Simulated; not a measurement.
Nudged elastic band run: BH3O2Si

input.yaml

```yaml
crystal:
  periodic: [false, false, false]
  atoms:
    - { symbol: O, position_ang: [-1.063484, 0.680761, -1.233537] }
    - { symbol: Si, position_ang: [0.062849, 0.549081, 0.036289] }
    - { symbol: B, position_ang: [1.175074, -0.945805, 0.128977] }
    - { symbol: O, position_ang: [-0.03459, -1.183464, 0.646721] }
    - { symbol: H, position_ang: [-1.89865, 1.057723, -0.794446] }
    - { symbol: H, position_ang: [-0.327495, 1.346392, 1.185093] }
    - { symbol: H, position_ang: [2.147396, -1.572689, -0.014798] }
basis:
  gaussian: { orbitals: STO-3G }
hamiltonian:
  xc: r2scanh
neb:
  order_check: false
  images: 2
  f_tol: 0.05
  max_iterations: 60
  initial_path: idpp
  climbing: false
  final_atoms:
    - { symbol: O, position_ang: [-1.44921388, 0.90442095, -0.6651144] }
    - { symbol: Si, position_ang: [-0.01955379, 0.63792571, 0.21692593] }
    - { symbol: B, position_ang: [1.05707931, -0.88175397, 0.06144806] }
    - { symbol: O, position_ang: [-0.04382237, -1.1146378, 0.78331302] }
    - { symbol: H, position_ang: [-1.27587476, 0.49657408, -1.57840045] }
    - { symbol: H, position_ang: [-0.16974699, 1.41816187, 1.42401004] }
    - { symbol: H, position_ang: [1.96223248, -1.52869185, -0.2878832] }
```

Run as:

```bash
$ dft run input.yaml --threads 1 --pin off --max-ram 2048MiB --backend cpu --events-out ev --progress --plain --runs-dir out
```

Output, in part (warnings, iteration lines, the closing report on the highest movable image, with atoms numbered from 0):

```
NEB end point (image 0): max|allowed force component| = 1.339e-2 eV/Å (the criterion of neb.relax_end_points is 1.000e-2)
NEB end point (image 3): max|allowed force component| = 1.332e-2 eV/Å (the criterion of neb.relax_end_points is 1.000e-2)
NEB iter   1: max|band force component| = 1.436e0 eV/Å  barrier→ = 0.2610 eV  barrier← = 0.3354 eV  Δτ_max = 0.1035 Å  (87 SCF iters)
NEB iter   2: max|band force component| = 5.210e-1 eV/Å  barrier→ = 0.1586 eV  barrier← = 0.2330 eV  Δτ_max = 0.1244 Å  (52 SCF iters)
NEB iter   3: max|band force component| = 3.454e-1 eV/Å  barrier→ = 0.1297 eV  barrier← = 0.2041 eV  Δτ_max = 0.0352 Å  (52 SCF iters)
NEB iter   4: max|band force component| = 9.231e-2 eV/Å  barrier→ = 0.1250 eV  barrier← = 0.1994 eV  Δτ_max = 0.0145 Å  (53 SCF iters)
NEB iter   5: max|band force component| = 4.875e-2 eV/Å  barrier→ = 0.1230 eV  barrier← = 0.1974 eV  Δτ_max = 0.0000 Å  (96 SCF iters)
Total energy: -12537.70682023 eV, -460.7522272805 hartree
Atom 0 at    -0.925724     0.979295    -1.223547 Å, force     0.083835    -0.100549    -0.076350 eV/Å
Atom 1 at     0.122557     0.642368     0.083614 Å, force    -0.018748     0.036402    -0.049370 eV/Å
Atom 2 at     1.072551    -0.960851     0.146487 Å, force    -0.012684    -0.052401     0.054416 eV/Å
Atom 3 at    -0.178036    -1.069508     0.618302 Å, force     0.049095    -0.025004    -0.038044 eV/Å
Atom 4 at    -1.823120     0.603510    -0.930195 Å, force    -0.084647     0.148561     0.115530 eV/Å
Atom 5 at    -0.154369     1.453492     1.257955 Å, force    -0.058636    -0.028740    -0.010612 eV/Å
Atom 6 at     1.947242    -1.716308     0.001682 Å, force     0.041784     0.021730     0.004430 eV/Å
Dipole moment:    -0.100857     0.148358     0.124355 e Å
```

It converged. No image climbed, so the highest image needn't sit at the top of the path. So few images can step over the top or miss a turn of the path. Limits of this set-up: minimal basis.

Final band (atoms are numbered from 1 in the order of the input):

```
image  path coordinate (Å)  energy (eV)  dihedral H5–O1–Si2–B3 (°)
    0                 0.00        0.000                        140
    1                 0.68        0.123                         90
    2                 1.35        0.101                         28
    3                 2.03       -0.074                        -35
```

The run took 24 s on 1 CPU thread of a shared host.
